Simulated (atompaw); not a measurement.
**PBE PAW (atompaw) dataset for Sm, scalar-relativistic all-electron reference.**

The input file (atompaw 4.2.0.5):

```
Sm 62
GGA-PBE scalarrelativistic loggrid 2001 logderivrange -5 5 251
6 6 5 4 0 0
6 0 1.5
6 1 0
5 2 1.5
4 3 5
0 0 0
c
c
c
c
v
v
c
c
c
v
v
c
c
v
c
2
3.00 2.70 2.15 1.85
n
n
y
0.85
n
custom rrkj vanderbiltortho sinc
bessel
2.00
3.00
2.10
3.00
3.00
3.00
PWSCFOUT
UPFDX 0.0125d0 UPFXMIN -7.d0 UPFZMESH 62.d0
END
```

Command:

```bash
atompaw < Sm.input > Sm.log
```

Resulting log (summary file):

```
[... start of the log left out ...]
   Valence                  :     -527.33725976716619

 PAW parameters:
       lmax =            2
         rc =    3.0036347465589861
        irc =         1515
   rc_shape =    2.7142556980511103
    rc_vloc =    2.1573717099735883
    rc_core =    1.8594989304027862
   Vloc: truncated form - Vps(r)=A.sin(qr)/r for r<rc
   Projector type: RRKJ pseudization + Vanderbilt ortho.
   Sinc^2 compensation charge shape zeroed at   2.7143E+00

 Number of basis functions     6
 No.   n  nodes  l      Energy         Cp coeff         Occ
  1    5    4    0   -0.3373596E+01 -0.7243942E+00  0.2000000E+01
  2    6    5    0   -0.2740204E+00  0.6169012E+01  0.1500000E+01
  3    5    3    1   -0.1855113E+01 -0.8179066E+00  0.6000000E+01
  4    6    4    1   -0.8851512E-01 -0.5146171E+01  0.0000000E+00
  5    5    2    2   -0.1669863E+00 -0.1291671E+02  0.1500000E+01
  6  999    3    2    0.8500000E+00 -0.2492130E+00  0.0000000E+00

 Eigenvalues of overlap operator (in the basis of projectors):
    1       -3.52656901E-02
    2        6.05360076E-02
    3        2.29849048E-01
    4        1.50469235E+01
    5        2.99122555E+01
    6        3.58742193E+01

The overlap operator has at least one negative eigenvalue!
It might be not positive definite...
Program is stopping.
This probably means that your projectors are too similar
or that your PAW basis is incomplete.
Advice: try to change your input parameters (f.i. : reference energies).
```

The run stopped because the overlap operator built from these waves and projectors is not positive definite.

The run took about 13 s on one core of a shared server CPU.
